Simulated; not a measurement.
The numbers below are computed, except where a source is named.
Polarisability of the zinc ion Zn2+, [Ar] 3d10, at imaginary frequency. Level of theory: scalar-relativistic Kohn-Sham, PBE, spin-polarised, spherical densities, finite nucleus; Fermi nuclear charge, rms radius 3.9283 fm (a radial shooting solver on a logarithmic mesh with Libxc functionals). Response by self-consistent Sternheimer equations with the Hartree and adiabatic LDA kernel, the relativistic mass of each level held fixed and spin-orbit coupling left out.

w (hartree)  alpha1(iw) (bohr^3)  alpha2(iw) (bohr^5)
0.00266                    3.052                10.69
0.0143                     3.051                10.67
0.0360                     3.046                10.59
0.0697                     3.030                10.35
0.118                      2.989                9.793
0.186                      2.903                8.835
0.280                      2.745                7.549
0.413                      2.491                6.182
0.605                      2.144                4.931
0.892                      1.737                3.816
1.35                       1.309                2.783
2.12                      0.8892                1.824
3.59                      0.5111                1.001
6.94                      0.2184               0.4023
17.5                     0.05156              0.08543

Static values: alpha1 = 3.052 bohr^3 (0.4523 angstrom^3; uncoupled 3.889), alpha2 = 10.69 bohr^5, alpha3 = 39.50 bohr^7. C6 = 8.231, C8 = 102.8, triple-dipole C9 = 16.48 atomic units. One-pole (London) frequency 4 C6 / (3 alpha1^2) = 1.178 hartree, against 1.134 for minus the highest occupied eigenvalue.

Run time: the calculation behind this needed 1.2 s of wall time on one thread (processor not recorded).
